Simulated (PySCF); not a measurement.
## Computed properties of B(H)(Me)2(PH3) (C2H10BP), SMILES B(C)C.P (of its parts, which are bonded in the computed structure), neutral, multiplicity 1

B(H)(Me)2(PH3) (C2H10BP), SMILES CBC.P (of its parts, which are bonded in the computed structure), neutral, multiplicity 1. Geometry: B3LYP-D3(BJ)/def2-SVP. The structure was generated by enumeration; whether it is a known compound was not checked. The values are those of a single conformer. All values are computed for the isolated molecule unless a solvent is named; none is compared with measurement here.

**Structure.** The optimised structure has Cs symmetry. All 36 harmonic modes at B3LYP-D3(BJ)/def2-SVP (PySCF) are real, so it is a minimum.

**Vibrations.** The strongest infrared lines (harmonic, unscaled, degenerate partners summed) lie at 989 cm⁻¹ (264 km/mol, H 77 %, B 12 %), 2392 cm⁻¹ (107 km/mol, H 92 %), 2430 cm⁻¹ (65 km/mol, H 98 %). The softest mode is at 152 cm⁻¹ and the zero-point energy is 71.1 kcal/mol.

**Electronic structure.** r2SCAN/def2-TZVP (PySCF) places the frontier levels at -6.80 and -0.28 eV, a gap of 6.52 eV, and gives a dipole moment of 3.47 D and a mean polarisability of 71.3 bohr³. PBE/def2-TZVP (PySCF) at the same geometry gives -6.54 and -0.60 eV, so its gap is 0.58 eV narrower. An orbital gap is neither the optical nor the fundamental gap.

**Excitations.** TDDFT-PBE0/def2-SVPD (PySCF) has S1 at 6.78 eV (183 nm, f = 0.002, dark); the most intense of the 10 singlets computed lies at 7.30 eV (f = 0.07). T1 (TDA) is at 6.35 eV. TDDFT-PBE/def2-SVPD (PySCF) puts S1 at 5.91 eV. No vertical singlet excitation falls in the visible range (under 3.1 eV).

**NMR.** GIAO shifts at HF/pcSseg-1 (PySCF) (non-relativistic, atoms alike by connectivity averaged): ¹³C at 6.6 ppm against TMS; ¹H from 0.3 to 3.9 ppm against TMS; ¹¹B at -30.9 ppm against BF3.
